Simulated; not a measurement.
Q: Sg XCVI, 11 electrons, occupied as [Ne] 3s1. Calculated with a radial shooting solver on a logarithmic mesh with Libxc functionals: non-relativistic Kohn-Sham, LDA (Slater exchange, Perdew-Wang correlation), spin-polarised, spherical densities, point nucleus; open shells are filled with parallel spins first (spin-orbit coupling, left out, can overturn this in heavy ions); relativity is left out, which matters for an element this heavy. Some entries of the table are withheld. Estimate them.

orbital,occ.,eigenvalue (hartree),<r> (bohr)
1s up,1,-5326.616,0.01425
1s down,1,-5326.382,0.01425
2s up,1,-1237.153,0.05853
2s down,1,-1236.884,0.05852
2p up,3,-1218.029,0.04922
2p down,3,-1217.806,0.04921
3s up,1,(1),(2)
3s down,0,(3),(4)
3p up,0,-525.8300,0.1261
3p down,0,-524.2703,0.1260
4s up,0,-294.7672,0.2422
4s down,0,-294.0047,0.2428

A: 
(1) 3s up eigenvalue (hartree): -532.7351
(2) 3s up <r> (bohr): 0.1347
(3) 3s down eigenvalue (hartree): -531.0484
(4) 3s down <r> (bohr): 0.1347

Cost: the calculation behind this took 0.1 s on one thread (processor not recorded).
